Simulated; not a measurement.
The numbers below are computed, except where a source is named.
Coulomb parameter of the 4d shell of the zirconium ion Zr+ in the model configuration [Kr] 4d0.5 5s1 5p1.5, as a second difference U = [E(n + 0.5) + E(n - 0.5) - 2 E(n)] / (0.5)^2 with all orbitals relaxed. "Bare": the charge of the atom changes with n. "Screened": the 5p shell takes up the change at fixed total charge, which measures U(4d,4d) + U(5p,5p) - 2 U(4d,5p). Code: a radial shooting solver on a logarithmic mesh with Libxc functionals. Model: scalar-relativistic Kohn-Sham, SCAN, spin-unpolarised, spherical densities, finite nucleus; meta-GGA in the generalised Kohn-Sham scheme; Fermi nuclear charge, rms radius 4.2694 fm. Estimate both.

Answer. U(bare) = 9.530 eV, U(screened by 5p) = 1.916 eV, against the Slater integral F0(4d,4d) = 12.803 eV with frozen orbitals.

Cost: 5 timed runs behind this needed 0.13 s of wall time each, on one thread (processor not recorded).
